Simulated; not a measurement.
C4H5O3, charge -1, singlet, geometry from GFN2-xTB of the parent state (a state made from the parent by changing its charge) (a gas-phase anion, which may not be bound at this level); R2SCAN/3-21G run with an electronic-structure code.

Here is a job for the program.
Input:
```yaml
crystal:
  periodic: [false, false, false]
  atoms:
    - {symbol: C, position_ang: [-2.15067560, 0.74350382, 0.15158791]}
    - {symbol: C, position_ang: [-1.05986199, 0.08425735, -0.57504673]}
    - {symbol: C, position_ang: [-0.61103755, -1.28156411, 0.06243273]}
    - {symbol: O, position_ang: [0.71985863, -1.05379853, 0.45559543]}
    - {symbol: C, position_ang: [1.12041832, 0.18444962, 0.10502653]}
    - {symbol: O, position_ang: [2.20097324, 0.62109308, 0.31602604]}
    - {symbol: O, position_ang: [0.13788609, 0.85047907, -0.51530029]}
    - {symbol: H, position_ang: [-1.92380132, 1.40052163, 0.96689958]}
    - {symbol: H, position_ang: [-3.16763097, 0.57378294, -0.13574301]}
    - {symbol: H, position_ang: [-1.31982611, -0.06193467, -1.63134197]}
    - {symbol: H, position_ang: [-1.20932328, -1.53438179, 0.94204435]}
    - {symbol: H, position_ang: [-0.64222117, -2.10405719, -0.65643091]}
basis:
  gaussian:
    orbitals: 3-21G.json
hamiltonian:
  xc: r2scan
total_charge: -1
```
The basis file holds 3-21G in the JSON format of the Basis Set Exchange.

The log (banner, timings and long lists left out):

```
Functional definition: r2SCAN
1012 factors; their error is unknown
mean field evaluation 1: about -10297.8023 eV, gradient 5.9e1 eV
mean field evaluation 2: about -10250.4130 eV, gradient 1.2e2 eV
mean field evaluation 4: about -10305.1126 eV, gradient 1.4e1 eV
mean field evaluation 8: about -10305.6032 eV, gradient 2.8e-1 eV
mean field evaluation 16: about -10305.5122 eV, gradient 5.4e-4 eV
a density is far from that of the atoms, so the factors are made again for it
965 factors; integrals over basis functions are off by at most 3.6e-5 eV
mean field -10305.51075305 eV, -378.7205348486 hartree, gradient 1.3e-5 eV, S^2 0.000000; 0 other end points of the search recorded, 0 dependent functions left out
reference -10305.51075792 eV, -378.7205350274 hartree; 27, 27 occupied and 46, 46 virtual orbitals, 965 factors
Total energy: -10305.51075792 eV, -378.7205350274 hartree
```
